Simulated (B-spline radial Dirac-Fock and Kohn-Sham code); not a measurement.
## The Cs-like isoelectronic sequence (55 electrons), Z = 94 to 103

These are calculated numbers from a radial atomic solver; the model is Dirac-Fock energy differences between relaxed states, corrected for Breit and QED terms. Binding energies in eV, tabulated ground configurations ([Kr] 4d10 4f9 throughout). The model has no electron correlation.

```
  ion        1s   3p1/2   3p3/2  outermost level  NIST ionisation energy
Pu³⁹⁺  123289.9  7019.4  6026.9      1783.8 (4f)               1740 ± 90
Am⁴⁰⁺  126543.5  7274.0  6224.3      1866.0 (4f)               1820 ± 90
Cm⁴¹⁺  129869.8  7535.1  6425.1      1950.0 (4f)               1890 ± 90
Bk⁴²⁺  133258.1  7802.7  6629.4      2035.7 (4f)              1970 ± 100
Cf⁴³⁺  136713.7  8077.0  6837.1      2123.1 (4f)              2050 ± 100
Es⁴⁴⁺  140242.1  8358.2  7048.3      2212.2 (4f)              2130 ± 110
Fm⁴⁵⁺         ?       ?       ?                ?                       ?
Md⁴⁶⁺  147517.5  8942.1  7481.1      2395.5 (4f)              2290 ± 120
No⁴⁷⁺  151271.4  9245.2  7702.8      2489.8 (4f)              2380 ± 120
Lr⁴⁸⁺  155099.5  9555.9  7927.9      2585.7 (4f)              2470 ± 120
```

Question: Fill in the row of Fm⁴⁵⁺.

Answer: 1s 143841.0, 3p1/2 8646.5, 3p3/2 7263.0, outermost 2303.0 (4f), NIST 2210 ± 110 eV.

NIST's values are for the lowest levels; a dash marks a value that is missing or belongs to another shell. Their kind here: theoretical. Where a p, d or f shell is open in either ion the computed value averages over both j values and all terms, while the table refers to the lowest levels; that difference holds spin-orbit splitting (largest in heavy or highly charged ions), term energies where several electrons share open shells, and correlation, and it can reach 10 % or more.
